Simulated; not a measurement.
The structure below was handed to an optimiser as a first guess. C3H9SSi (intended: SMILES C[Si](C)(C)[S]), flat 2D drawing taken as the geometry.

```xyz
14

C     -1.9647     0.5163     0.0000
Si     0.0000     0.5163     0.0000
C      1.9646     0.5163     0.0000
C      0.0000    -1.4483     0.0000
S      0.0000     2.4809     0.0000
H     -3.0496     0.5163     0.0000
H     -1.9647     1.6012     0.0000
H     -2.0971    -0.5625     0.0000
H      3.0502     0.5163     0.0000
H      1.9646     1.6019     0.0000
H      2.0969    -0.5608     0.0000
H      0.0000    -2.5329     0.0000
H      1.0765    -1.5805     0.0000
H     -1.0767    -1.5806     0.0000
```
Charge 0, spin multiplicity 2.

Level of theory: PBE0/def2-TZVP, unrestricted as run.

After 81 energy evaluations the energy has fallen by 297.4 kcal/mol and it ends as a complex of C2H6SSi + CH3 (closest contact H7···H14 2.7 Å). Against the intended bonding: No longer counted as bonds: C1–Si2 (1.96 → 4.58 Å). The end point (point group C1): very flat minimum (lowest mode 14 cm⁻¹; its symmetry is not resolved).

Final geometry:
```xyz
14

C     -3.5267     0.2768    -0.1899
Si     1.0340     0.5744     0.0944
C      2.8787     0.3795     0.2247
C      0.2075    -1.0800    -0.0861
S      0.1035     2.2871     0.1424
H     -3.9909    -0.1303     0.6972
H     -2.7299     1.0032    -0.1025
H     -3.8979    -0.0083    -1.1641
H      3.2688    -0.1388    -0.6568
H      3.3674     1.3489     0.3160
H      3.1328    -0.2333     1.0953
H      0.4604    -1.7232     0.7627
H      0.5682    -1.5838    -0.9885
H     -0.8760    -0.9724    -0.1450
```

Another start of this set ends 39.7 kcal/mol lower at this level (the intended structure, SMILES C[Si](C)(C)[S]; Cs). At the end point <S²> = 0.75. The run left the plane of its flat start without a push: numerical noise or an electronic solution of lower symmetry broke it. Which piece holds the spin is not read from the run. Distances between the pieces and their soft modes are only loosely converged. Bonds are judged by distance (1.2 times the sum of covalent radii, 1.32 for bridging hydrogen, 1.5 where pieces are held stiffly; atoms across a flat four-ring of two O, N, S or halogen bridges, and doubly bridged s-block atoms, are not joined).
